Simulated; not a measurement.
The fermium ion Fm8+, configuration [Rn] 5f6. All-electron calculation, scalar-relativistic Kohn-Sham, LB94 model potential, spin-polarised, spherical densities, finite nucleus; open shells are filled with parallel spins first (spin-orbit coupling, left out, can overturn this in heavy ions); Fermi nuclear charge, rms radius 5.89 fm (estimated from 0.836 A^(1/3) + 0.57 fm). Program: a radial shooting solver on a logarithmic mesh with Libxc functionals.

Radial electron density D(r) = 4 pi r^2 rho(r):

```
   r/bohr * D(r) (the largest magnitude, 202, reaches the edge; | marks zero)
 0.001029 |         *
 0.001188 |           *
 0.001373 |             *
 0.001585 |               *
 0.001831 |                 *
 0.002114 |                    *
 0.002422 |                       *
 0.002797 |                          *
  0.00323 |                             *
 0.003731 |                                *
 0.004309 |                                   *
 0.004976 |                                     *
 0.005747 |                                       *
 0.006637 |                                       *
 0.007665 |                                       *
 0.008852 |                                       *
  0.01022 |                                     *
  0.01181 |                                    *
  0.01363 |                                  *
  0.01575 |                                  *
  0.01819 |                                    *
    0.021 |                                       *
  0.02426 |                                           *
  0.02801 |                                                *
  0.03235 |                                                    *
  0.03736 |                                                      *
  0.04315 |                                                    *
  0.04943 |                                                 *
  0.05709 |                                            *
  0.06593 |                                           *
  0.07614 |                                             *
  0.08794 |                                                 *
   0.1016 |                                                     *
   0.1173 |                                                   *
   0.1355 |                                             *
   0.1564 |                                     *
   0.1807 |                                 *
   0.2086 |                                   *
    0.241 |                                       *
   0.2783 |                                      *
   0.3214 |                               *
   0.3712 |                      *
   0.4286 |                *
    0.495 |             *
   0.5717 |             *
   0.6603 |            *
   0.7625 |         *
   0.8806 |       *
    1.009 |     *
    1.165 |    *
    1.346 |  *
    1.554 | *
    1.795 |*
    2.073 *
    2.394 *
    2.765 *
    3.193 *
    3.687 *
```

D(r) has 4 maxima, at r = 0.00719, 0.0374, 0.106, 0.255 bohr, and minima at 0.0150, 0.0659, 0.184 bohr, inside which lie 1.81, 10.72, 30.20 electrons.

Timing: the run behind this needed 0.33 s of wall time on one thread (processor not recorded).
